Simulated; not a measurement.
**Abstraction of Br: C2H3BrF2 + SiH2(CH3) → C2H3F2 + SiH2(CH3)Br**

Gas-phase species: C2H3BrF2 (2-bromo-1,1-difluoroethane) `FC(F)CBr`, singlet; SiH2(CH3), doublet; C2H3F2 `[CH2]C(F)F`, doublet; SiH2(CH3)Br, singlet. A radical takes Br: the energy is the difference in strength between the C–Br bond broken and the Si–Br bond made.

Shapes, held fixed at every level: PBE0-D4/def2-TZVP. Flexible molecules stand in one conformer, not always the lowest. Programs: an electronic-structure code. Electronic energies: no zero-point or thermal term.

```json
{"level": "PBE-D4/def2-TZVPP", "kind": "GGA", "ΔE (kJ/mol)": "-92.1", "less CCSD(T)/def2-TZVPP": "+9.4"}
{"level": "PBE0-D4/def2-TZVPP", "kind": "global hybrid", "ΔE (kJ/mol)": "-102.7", "less CCSD(T)/def2-TZVPP": "-1.2"}
{"level": "wB97M-V/def2-TZVPP", "kind": "range-separated hybrid", "ΔE (kJ/mol)": "-110.8", "less CCSD(T)/def2-TZVPP": "-9.3"}
{"level": "wB97X-V/def2-TZVPP", "kind": "range-separated hybrid", "ΔE (kJ/mol)": "-107.8", "less CCSD(T)/def2-TZVPP": "-6.3"}
{"level": "B2PLYP/def2-TZVPP", "kind": "double hybrid", "ΔE (kJ/mol)": "-108.1", "less CCSD(T)/def2-TZVPP": "-6.6"}
{"level": "CCSD/def2-TZVPP", "kind": "coupled cluster or CI", "ΔE (kJ/mol)": "-106.8", "less CCSD(T)/def2-TZVPP": "-5.3"}
{"level": "CCSD(T)/def2-TZVPP", "kind": "coupled cluster or CI", "ΔE (kJ/mol)": "-101.5", "less CCSD(T)/def2-TZVPP": "0.0"}
```

The highest level, CCSD(T)/def2-TZVPP, gives ΔE = -101.5 kJ/mol; the levels span -110.8 to -92.1. The column of differences is taken from that level and isn't an error. No measured value is set beside it here. Open shells run unrestricted. Relativity is left out for Br. Outer-core shells of Br are correlated, in sets that cover them unevenly.

Timing: 27 timed runs behind this (inputs of 7 to 8 atoms) took 1.1 s to 2.7 min of wall time each (median 5.5 s), on 2 to 4 threads of AMD EPYC 7R13 or Arm Neoverse V2 (where recorded), plus one NVIDIA H100 GPU for one of the runs. Of these: PBE-D4/def2-TZVPP single point (4 runs), 1.1 to 3.4 s each on 2 to 4 threads; PBE0-D4/def2-TZVP vibrational analysis (3 runs), 42 to 71 s each on 2 threads. This isn't a like-for-like benchmark. Some hosts and some GPUs were shared, so the times are rough. The program was a development build.
